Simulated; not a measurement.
The gradient vanishes at this geometry of HfF4.

```xyz
5

Hf     0.0000     0.0000     0.0003
F      1.5621     0.0000     1.1031
F      0.0000     1.5612    -1.1033
F     -1.5621     0.0000     1.1031
F      0.0000    -1.5612    -1.1033
```
Charge 0, spin multiplicity 1.

**Question.** Minimum or saddle, according to PBE/def2-TZVP with def2 ECPs, restricted?

**Answer.** Minimum. Modes (cm⁻¹): 159, 159, 159, 166, 166, 631, 631, 631, 651. Spin–orbit coupling is left out, which matters for heavy atoms.
